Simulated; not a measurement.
Born–Oppenheimer molecular dynamics of Cl2H3NSi (7 atoms, charge 0, multiplicity 1). It starts from a relaxed structure.

The calculation used RKS CAM-B3LYP/STO-3G.

```
ensemble                      : NVE (velocity Verlet)
time step                     : 0.5 fs
steps asked                   : 150
starting velocities drawn for : 2000 K
masses                        : H 2.014 u
seed                          : 716550
```

Frames 0.5 fs apart, positions in Å, forces in eV/Å.

Velocities at 10 fs (Å/ps):

```
Si -1.32 1.91 -2.74
H 1.92 -0.34 20.21
Cl 2.67 -1.55 -0.74
N 1.27 15.80 -3.93
H 17.24 -8.41 28.58
H -35.00 -35.04 11.90
Cl -1.22 -3.72 1.02
```

```xyz
7
Properties=species:S:1:pos:R:3:forces:R:3 time_fs=10 energy_less_start_eV=0.602 T=1081
Si -0.030 0.099 -0.017 0.66 -0.87 0.09
H 0.242 0.127 1.461 -0.37 0.22 -1.40
Cl 1.859 -0.236 -1.017 -1.22 0.36 0.54
N -0.771 1.560 -0.575 -0.92 -0.23 -4.58
H -1.266 1.713 -1.612 2.39 -1.21 3.64
H -1.445 1.976 0.046 -0.97 0.71 1.58
Cl -1.128 -1.731 -0.386 0.44 1.01 0.13
7
Properties=species:S:1:pos:R:3:forces:R:3 time_fs=10.5 energy_less_start_eV=0.516 T=1212
Si -0.030 0.100 -0.018 0.70 -0.84 0.26
H 0.242 0.126 1.470 -0.41 0.21 -1.61
Cl 1.860 -0.237 -1.017 -1.25 0.37 0.55
N -0.770 1.567 -0.578 -0.90 -0.25 -3.68
H -1.256 1.708 -1.596 2.12 -1.07 3.09
H -1.463 1.959 0.053 -0.71 0.52 1.26
Cl -1.129 -1.733 -0.385 0.45 1.05 0.13
7
Properties=species:S:1:pos:R:3:forces:R:3 time_fs=11 energy_less_start_eV=0.430 T=1342
Si -0.031 0.101 -0.019 0.74 -0.80 0.38
H 0.243 0.127 1.478 -0.44 0.21 -1.78
Cl 1.861 -0.238 -1.018 -1.28 0.38 0.56
N -0.770 1.575 -0.581 -0.89 -0.28 -2.46
H -1.244 1.702 -1.576 1.74 -0.91 2.32
H -1.482 1.943 0.061 -0.33 0.31 0.83
Cl -1.129 -1.735 -0.385 0.46 1.08 0.14
7
Properties=species:S:1:pos:R:3:forces:R:3 time_fs=11.5 energy_less_start_eV=0.368 T=1435
Si -0.032 0.101 -0.021 0.77 -0.74 0.46
H 0.242 0.127 1.483 -0.46 0.21 -1.90
Cl 1.863 -0.238 -1.018 -1.30 0.39 0.57
N -0.770 1.583 -0.584 -0.80 -0.36 -0.90
H -1.229 1.694 -1.553 1.21 -0.73 1.27
H -1.502 1.927 0.070 0.11 0.12 0.35
Cl -1.130 -1.737 -0.384 0.46 1.11 0.14
7
Properties=species:S:1:pos:R:3:forces:R:3 time_fs=12 energy_less_start_eV=0.353 T=1456
Si -0.032 0.102 -0.022 0.79 -0.68 0.50
H 0.242 0.128 1.486 -0.47 0.20 -1.98
Cl 1.863 -0.239 -1.018 -1.32 0.39 0.58
N -0.769 1.591 -0.587 -0.58 -0.50 0.98
H -1.213 1.686 -1.528 0.54 -0.52 -0.08
H -1.521 1.911 0.080 0.57 -0.04 -0.14
Cl -1.130 -1.738 -0.384 0.47 1.15 0.14
7
Properties=species:S:1:pos:R:3:forces:R:3 time_fs=12.5 energy_less_start_eV=0.401 T=1382
Si -0.032 0.103 -0.023 0.81 -0.61 0.50
H 0.240 0.129 1.486 -0.48 0.20 -2.01
Cl 1.865 -0.240 -1.018 -1.34 0.40 0.59
N -0.769 1.598 -0.591 -0.20 -0.69 3.11
H -1.196 1.677 -1.504 -0.26 -0.32 -1.72
H -1.539 1.895 0.090 0.99 -0.15 -0.61
Cl -1.131 -1.740 -0.383 0.48 1.18 0.14
7
Properties=species:S:1:pos:R:3:forces:R:3 time_fs=13 energy_less_start_eV=0.511 T=1214
Si -0.033 0.103 -0.024 0.82 -0.55 0.46
H 0.238 0.130 1.485 -0.47 0.19 -1.99
Cl 1.865 -0.240 -1.018 -1.35 0.40 0.60
N -0.769 1.606 -0.594 0.30 -0.90 5.36
H -1.180 1.668 -1.482 -1.15 -0.15 -3.54
H -1.557 1.878 0.099 1.37 -0.21 -1.04
Cl -1.131 -1.741 -0.382 0.48 1.21 0.14
7
Properties=species:S:1:pos:R:3:forces:R:3 time_fs=13.5 energy_less_start_eV=0.657 T=992
Si -0.033 0.104 -0.025 0.82 -0.49 0.40
H 0.236 0.132 1.480 -0.45 0.19 -1.93
Cl 1.866 -0.241 -1.018 -1.37 0.41 0.61
N -0.769 1.613 -0.596 0.84 -1.09 7.48
H -1.165 1.659 -1.464 -2.00 -0.05 -5.29
H -1.572 1.862 0.107 1.66 -0.21 -1.39
Cl -1.132 -1.743 -0.382 0.49 1.25 0.14
7
Properties=species:S:1:pos:R:3:forces:R:3 time_fs=14 energy_less_start_eV=0.790 T=793
Si -0.033 0.104 -0.027 0.82 -0.44 0.30
H 0.233 0.133 1.474 -0.43 0.18 -1.83
Cl 1.867 -0.241 -1.019 -1.38 0.41 0.61
N -0.769 1.621 -0.596 1.27 -1.22 9.09
H -1.152 1.649 -1.452 -2.65 -0.02 -6.65
H -1.586 1.845 0.113 1.86 -0.18 -1.66
Cl -1.132 -1.744 -0.381 0.50 1.28 0.14
7
Properties=species:S:1:pos:R:3:forces:R:3 time_fs=14.5 energy_less_start_eV=0.855 T=695
Si -0.033 0.105 -0.028 0.82 -0.43 0.18
H 0.229 0.135 1.465 -0.39 0.17 -1.67
Cl 1.867 -0.242 -1.019 -1.39 0.41 0.62
N -0.769 1.627 -0.595 1.43 -1.28 9.83
H -1.143 1.640 -1.448 -2.94 -0.06 -7.24
H -1.597 1.828 0.117 1.97 -0.12 -1.84
Cl -1.132 -1.745 -0.381 0.50 1.30 0.13
7
Properties=species:S:1:pos:R:3:forces:R:3 time_fs=15 energy_less_start_eV=0.823 T=743
Si -0.033 0.105 -0.029 0.81 -0.43 0.02
H 0.225 0.137 1.454 -0.35 0.16 -1.47
Cl 1.868 -0.242 -1.019 -1.39 0.42 0.62
N -0.768 1.634 -0.593 1.27 -1.29 9.52
H -1.137 1.631 -1.453 -2.83 -0.12 -6.89
H -1.607 1.811 0.118 1.97 -0.05 -1.93
Cl -1.133 -1.746 -0.380 0.51 1.32 0.13
7
Properties=species:S:1:pos:R:3:forces:R:3 time_fs=15.5 energy_less_start_eV=0.711 T=911
Si -0.033 0.106 -0.030 0.79 -0.47 -0.16
H 0.221 0.139 1.442 -0.29 0.14 -1.23
Cl 1.868 -0.243 -1.019 -1.40 0.42 0.62
N -0.767 1.641 -0.589 0.86 -1.30 8.25
H -1.134 1.621 -1.466 -2.36 -0.17 -5.69
H -1.613 1.794 0.118 1.88 0.04 -1.92
Cl -1.133 -1.747 -0.380 0.52 1.34 0.13
```

Of the whole run (75 fs, mean temperature of the second half 1049 K): The conserved energy stayed within 1.7 meV per atom of its start (net change 0.87 meV per atom), so the integration is sound. Over the second half the temperature averaged 0.52 of the 2000 K drawn at the start: a run that starts near a minimum puts about half its kinetic energy into the potential. A run of 0.075 ps of so small a system gives no equilibrium averages. Limits of this set-up: minimal basis.

Time of the run: 5.9 min on 1 thread of Intel(R) Xeon(R) Platinum 8259CL CPU @ 2.50GHz (Skylake/Cascade Lake), with other jobs on the host, peak memory 0.12 GiB.
